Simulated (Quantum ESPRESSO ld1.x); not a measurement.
Input (ld1.x (Quantum ESPRESSO 7.5)):

```
 &input
    atom='Cm',
    iswitch=1,
    rel=1,
    dft='RXC-VWN',
    config='[Rn] 5f5 7s2',
    verbosity='high',
    prefix='ld1',
    max_out_wfc=37,
    file_charge='ld1.rho',
 /
```

Command: `OMP_NUM_THREADS=1 ld1.x < ld1.in > ld1.out`

Standard output:

```
     Program LD1 v.7.5 starts

     --------------------------- All-electron run ----------------------------

     scalar relativistic calculation

     atomic number is 96.00
     dft =RXC-VWN   lsd =0 sic =0 latt =0  beta=0.20 tr2=1.0E-14
     Exchange-correlation= RXC-VWN
                           (   3   2   0   0   0   0   0)
     mesh =2147 r(mesh) =  99.84828 a.u. xmin = -8.00 dx = 0.00800
     1 Ry =  13.60569312 eV, c = 137.03599908

     n l     nl                  e(Ry)          e(Ha)          e(eV)
     1 0     1S 1( 2.00)   -9409.272699817   -4704.636349909-128019.6768643
     2 0     2S 1( 2.00)   -1792.278544091    -896.139272046 -24385.1918618
     2 1     2P 1( 6.00)   -1467.377749174    -733.688874587 -19964.6913508
     3 0     3S 1( 2.00)    -461.519000154    -230.759500077  -6279.2858865
     3 1     3P 1( 6.00)    -372.198658937    -186.099329469  -5064.0207343
     4 0     4S 1( 2.00)    -122.902267263     -61.451133632  -1672.1705325
     4 1     4P 1( 6.00)     -93.749689601     -46.874844800  -1275.5295071
     3 2     3D 1(10.00)    -300.034356552    -150.017178276  -4082.1753816
     5 0     5S 1( 2.00)     -30.332479870     -15.166239935   -412.6944128
     5 1     5P 1( 6.00)     -21.058574130     -10.529287065   -286.5164972
     4 2     4D 1(10.00)     -66.251691185     -33.125845592   -901.4001791
     6 0     6S 1( 2.00)      -6.714792510      -3.357396255    -91.3594063
     5 2     5D 1(10.00)     -11.783089797      -5.891544898   -160.3171038
     4 3     4F 1(14.00)     -37.621323082     -18.810661541   -511.8641767
     6 1     6P 1( 6.00)      -4.333749036      -2.166874518    -58.9636595
     5 3     5F 1( 5.00)      -3.223098364      -1.611549182    -43.8524872
     7 0     7S 1( 2.00)      -2.012496424      -1.006248212    -27.3814088

     final scf error:  7.2E-15 reached in  33 iterations

     Etot =  -62263.038488 Ry,  -31131.519244 Ha, -847131.794571 eV

     Ekin =   74459.452718 Ry,   37229.726359 Ha, 1013072.463782 eV
     Encl = -158636.074758 Ry,  -79318.037379 Ha,-2158353.751395 eV
     Eh   =   22752.274547 Ry,   11376.137273 Ha,  309560.465333 eV
     Exc  =    -838.690994 Ry,    -419.345497 Ha,  -11410.972292 eV

     normalization and overlap integrals

     s(1S/1S) =  1.000000  <r> =   0.0128  <r2> =    0.0002  r(max) =   0.0076
     s(1S/2S) = -0.060010
     s(1S/3S) = -0.026165
     s(1S/4S) = -0.013388
     s(1S/5S) = -0.006888
     s(1S/6S) = -0.003210
     s(1S/7S) = -0.001412
     s(2S/2S) =  1.000000  <r> =   0.0539  <r2> =    0.0035  r(max) =   0.0454
     s(2S/3S) = -0.017385
     s(2S/4S) = -0.008449
     s(2S/5S) = -0.004293
     s(2S/6S) = -0.001994
     s(2S/7S) = -0.000877
     s(2P/2P) =  1.000000  <r> =   0.0508  <r2> =    0.0032  r(max) =   0.0393
     s(2P/3P) = -0.012907
     s(2P/4P) = -0.005991
     s(2P/5P) = -0.002925
     s(2P/6P) = -0.001246
     s(3S/3S) =  1.000000  <r> =   0.1391  <r2> =    0.0222  r(max) =   0.1284
     s(3S/4S) = -0.006312
     s(3S/5S) = -0.003076
     s(3S/6S) = -0.001415
     s(3S/7S) = -0.000621
     s(3P/3P) =  1.000000  <r> =   0.1443  <r2> =    0.0242  r(max) =   0.1326
     s(3P/4P) = -0.005130
     s(3P/5P) = -0.002402
     s(3P/6P) = -0.001014
     s(4S/4S) =  1.000000  <r> =   0.2997  <r2> =    0.1013  r(max) =   0.2858
     s(4S/5S) = -0.002274
     s(4S/6S) = -0.001017
     s(4S/7S) = -0.000444
     s(4P/4P) =  1.000000  <r> =   0.3247  <r2> =    0.1196  r(max) =   0.3072
     s(4P/5P) = -0.001821
     s(4P/6P) = -0.000749
     s(3D/3D) =  1.000000  <r> =   0.1314  <r2> =    0.0202  r(max) =   0.1086
     s(3D/4D) = -0.003776
     s(3D/5D) = -0.001583
     s(5S/5S) =  1.000000  <r> =   0.6134  <r2> =    0.4204  r(max) =   0.5872
     s(5S/6S) = -0.000692
     s(5S/7S) = -0.000297
     s(5P/5P) =  1.000000  <r> =   0.6917  <r2> =    0.5368  r(max) =   0.6516
     s(5P/6P) = -0.000501
     s(4D/4D) =  1.000000  <r> =   0.3356  <r2> =    0.1295  r(max) =   0.3096
     s(4D/5D) = -0.001346
     s(6S/6S) =  1.000000  <r> =   1.3089  <r2> =    1.9081  r(max) =   1.2161
     s(6S/7S) = -0.000172
     s(5D/5D) =  1.000000  <r> =   0.7995  <r2> =    0.7247  r(max) =   0.7288
     s(4F/4F) =  1.000000  <r> =   0.3276  <r2> =    0.1250  r(max) =   0.2660
     s(4F/5F) = -0.000739
     s(6P/6P) =  1.000000  <r> =   1.5826  <r2> =    2.7998  r(max) =   1.4386
     s(5F/5F) =  1.000000  <r> =   1.1141  <r2> =    1.4693  r(max) =   0.8973
     s(7S/7S) =  1.000000  <r> =   2.8879  <r2> =    9.2336  r(max) =   2.6849

     ------------------------ End of All-electron run ------------------------
```

Run on one thread of a shared host, so times are rough (Intel(R) Xeon(R) Processor @ 2.60GHz): 0.73 s of CPU time, 1.8 s wall, 33 iterations on 2147 mesh points.
